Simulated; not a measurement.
Pa4+, 87 electrons, occupied as [Hg] 5f1 6p5.75 7s0.25 (fractional occupations, a model configuration).

Calculated with a radial shooting solver on a logarithmic mesh with Libxc functionals: Dirac Kohn-Sham, PBEsol, spin-unpolarised, spherical densities, finite nucleus; open shells fill j = l - 1/2 first; Fermi nuclear charge, rms radius 5.6995 fm.

Energy parts (eV):
total: -742244.29
kinetic: 902487.44
electron-nucleus: -1906386.50
Hartree: 274194.19
exchange-correlation: -12539.42

Orbitals (lengths in bohr, moments of r in powers of bohr):
| orbital | occ. | eigenvalue (eV) | <r^4> |
|---|---|---|---|
| 1s1/2 | 2 | -112631.7 | 2.082e-07 |
| 2s1/2 | 2 | -20981.93 | 0.00002841 |
| 2p1/2 | 2 | -20247.64 | 0.00001627 |
| 2p3/2 | 4 | -16624.61 | 0.00003018 |
| 3s1/2 | 2 | -5305.269 | 0.001011 |
| 3p1/2 | 2 | -4966.859 | 0.0008578 |
| 3p3/2 | 4 | -4134.669 | 0.001346 |
| 3d3/2 | 4 | -3588.545 | 0.0008549 |
| 3d5/2 | 6 | -3418.617 | 0.0009734 |
| 4s1/2 | 2 | -1370.120 | 0.02068 |
| 4p1/2 | 2 | -1217.356 | 0.02109 |
| 4p3/2 | 4 | -1001.517 | 0.03186 |
| 4d3/2 | 4 | -755.3897 | 0.03373 |
| 4d5/2 | 6 | -715.5539 | 0.03784 |
| 4f5/2 | 6 | -392.3248 | 0.04145 |
| 4f7/2 | 8 | -382.0531 | 0.04385 |
| 5s1/2 | 2 | -331.8498 | 0.3807 |
| 5p1/2 | 2 | -272.9049 | 0.4601 |
| 5p3/2 | 4 | -222.4374 | 0.7002 |
| 5d3/2 | 4 | -135.6608 | 1.207 |
| 5d5/2 | 6 | -128.1689 | 1.367 |
| 5f5/2 | 1 | -39.1940 | 9.082 |
| 5f7/2 | 0 | -38.3335 | 9.780 |
| 6s1/2 | 2 | -81.9288 | 8.325 |
| 6p1/2 | 2 | -64.2896 | 12.50 |
| 6p3/2 | 3.75 | -55.0323 | 19.22 |
| 6d3/2 | 0 | -33.2389 | 55.16 |
| 6d5/2 | 0 | -32.2279 | 61.50 |
| 7s1/2 | 0.25 | -30.1120 | 153.7 |
| 7p1/2 | 0 | -24.9082 | 246.0 |
| 7p3/2 | 0 | -22.7047 | 342.2 |

The highest occupied level is 7s1/2 at -30.112 eV. The configuration is held as typed, so some empty levels lie below it. Summed over all electrons, <r^2> = 48.93 bohr^2, which gives a Langevin (diamagnetic) susceptibility term of -38.8 x 10^-6 cm^3/mol. The density falls to 0.001 e/bohr^3 at r = 3.65 bohr. The electron density at the nucleus is 5.715e+06 e/bohr^3.

Run on one thread of a shared host, so times are rough (Arm Neoverse V2): 0.19 s of CPU time, 0.19 s wall, 15 iterations on 2266 mesh points.
